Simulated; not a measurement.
Reactions of C$_{2}$H$_{9}$BSSi, SMILES `BCSC[SiH3]`.

Isolated molecules relaxed with PBE0-D4/def2-TZVP; ΔE leaves out vibrations. CBS: MP2 limit from def2 TZ/QZ plus the TZ coupled-cluster correction, frozen cores. This one scheme is used for every species. Double bonds are as drawn, so ΔE can hold a change between cis and trans. DFT in def2-TZVPP. Elements past krypton have def2 core potentials. For I outer-core shells are correlated without core-valence functions, which leaves a few kJ/mol of doubt a bond. One conformer a species, not always the lowest.

```csv
reaction,CCSD(T)/CBS(def2) (kJ/mol)
`BCSC[SiH3]` + `NCF` → `BCC(N)F` + `[SiH3]CS`,-21
`BCSC[SiH3]` + HI → `[SiH3]CI` + `BCS`,-3
`BCSC[SiH3]` + `O=CO` → `O=COC[SiH3]` + `BCS`,57
`BCSC[SiH3]` + `C/N=C/O` → `BCO/C=N/C` + `[SiH3]CS`,?
`BCSC[SiH3]` + `FC1=C[SiH2]O1` → `BC1=C[SiH2]O1` + `FCSC[SiH3]`,13
```

(1) Fill in the missing values. (Best estimate.)

Largest T1 diagnostic: 0.016, for `O=CO`.

Answers

(1) The calculation gave: `BCSC[SiH3]` + `C/N=C/O` → `BCO/C=N/C` + `[SiH3]CS`: +43.0 kJ/mol.

Wall times of runs on species here: PBE0-D4/def2-TZVP vibrational analysis (9 runs), 3.6 s to 2.2 min each. They ran on 2 threads of various AMD EPYC, Arm Neoverse and Intel Xeon processors (where recorded). Some shared hosts; development build.
